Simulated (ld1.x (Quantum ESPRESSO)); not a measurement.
## PBE ultrasoft dataset for Ni (Z = 28), scalar-relativistic all-electron reference.

```
Element                 : nickel (Ni)
Generator               : ld1.x (Quantum ESPRESSO) 7.5
Type                    : ultrasoft
Functional              : PBE
Relativity              : scalar-relativistic
Frozen core             : [Ar]
Valence charge          : 10
Reference configuration : 3d8 4s2 4p0
Partial waves           : 4s (bound): rcut 1.40, rcutus 1.75 bohr; 4s channel at 1.35 Ry: rcut 1.40, rcutus 1.75 bohr; 4p (bound, empty): rcut 2.25, rcutus 2.95 bohr; 4p channel at 0.95 Ry: rcut 2.25, rcutus 2.95 bohr; 3d (bound): rcut 1.45, rcutus 1.65 bohr; 3d channel at 1 Ry: rcut 1.45, rcutus 1.65 bohr; 4f channel at 0.25 Ry: rcut 2.35, rcutus 3.20 bohr; 4f channel at 2.9 Ry: rcut 2.35, rcutus 3.20 bohr
Local potential         : all-electron potential smoothed inside 2.45 bohr (lloc = -1)
Core correction         : Bessel-smoothed model core inside 1.00 bohr
Augmentation charge     : built from norm-conserving waves at rcut, not smoothed further
```

All-electron outer shells of the reference configuration (PBE, scalar-relativistic, ld1.x):

```
shell  level (eV)  outermost node (bohr)  outermost maximum (bohr)
   3s     -111.06                   0.30                      0.64
   3p      -71.39                   0.27                      0.65
   3d       -8.87                      –                      0.63
   4s       -5.64                   0.92                      2.24
   4p       -1.22                   1.00                      3.17
```

(1) Is a potential produced?

## Answers

(1) No. ld1.x (Quantum ESPRESSO) 7.5 stopped with "run_pseudo: Errors in PS-KS equation": the pseudo-atom solver did not find the valence states with the expected number of nodes, which is the usual sign of a ghost state. Before that it printed "Warning: n=1, l=0 expected 0 nodes, found 1".

The calculation behind this lasted 0.66 s of wall time on one thread (processor not recorded).
